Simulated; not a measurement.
The mean radii <r> (bohr) of the occupied orbitals of an atom or ion are listed with their occupations. Method: scalar-relativistic Kohn-Sham, PBE, spin-unpolarised, spherical densities, point nucleus; computed with a radial shooting solver on a logarithmic mesh with Libxc functionals.

| orbital | occ. | <r> |
|---|---|---|
| 1s | 2 | 0.01216 |
| 2s | 2 | 0.05103 |
| 2p | 6 | 0.04871 |
| 3s | 2 | 0.1315 |
| 3p | 6 | 0.1374 |
| 3d | 10 | 0.1254 |
| 4s | 2 | 0.2744 |
| 4p | 6 | 0.2949 |
| 4d | 10 | 0.2982 |
| 4f | 7 | 0.2781 |

Name the element and its charge.

Answer. Z = 99, einsteinium, charge +46: Es46+ in [Kr] 4d10 4f7. The 1s radius gives Z: for a bare nucleus <r> = (2 gamma + 1)/(2Z) with gamma = sqrt(1 - (Z/c)^2), 0.01203 bohr for Z = 99, and screening makes it slightly larger (0.01216 here). The occupations add up to 53, and the charge is Z minus that.

The run behind this took 0.12 s of wall time on one thread (processor not recorded).
